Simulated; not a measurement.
Basis sets compared for trans-NiH2(CO)2 (C2H2NiO2). The state is a singlet with charge 0. Geometry PBE0-D4/def2-SVP. The program on 2 threads of Arm Neoverse V1 on a shared host; times are rough, and most runs start from earlier orbitals.

```xyz
7

C     1.243    0.557   -1.110
C    -1.243   -0.557    1.110
Ni   -0.003   -0.003   -0.005
O     2.051    0.921   -1.820
O    -2.042   -0.911    1.835
H    -0.703    1.314   -0.127
H     0.697   -1.321    0.117
```

Another isomer (singlet) lies 0.69 eV lower at PBE0-D4/def2-TZVP; other spin states weren't run for this one.

Binding counts from free atoms (C triplet, Ni triplet, O triplet, H doublet) in the same basis, without a counterpoise term.

```csv
level,functions,energy (Eh),HOMO (eV),LUMO (eV),binding per atom (eV),wall time
PBE-D4/def2-SVP,97,-1735.3508,-5.76,-3.33,4.79,1.4 s
PBE0-D4/def2-SVP,97,-1735.3017,-7.70,-2.40,4.36,1.9 s
```

(1) Estimate the rows for PBE-D4/def2-TZVP (with forces), PBE0-D4/def2-TZVP.

## Answers

(1) 
```
                         level  functions  energy (Eh)  HOMO (eV)  LUMO (eV)  binding per atom (eV)  wall time
PBE-D4/def2-TZVP (with forces)        181   -1735.8475      -6.15      -3.54                   4.66      3.2 s
             PBE0-D4/def2-TZVP        181   -1735.7915      -7.96      -2.57                   4.28      3.8 s
```
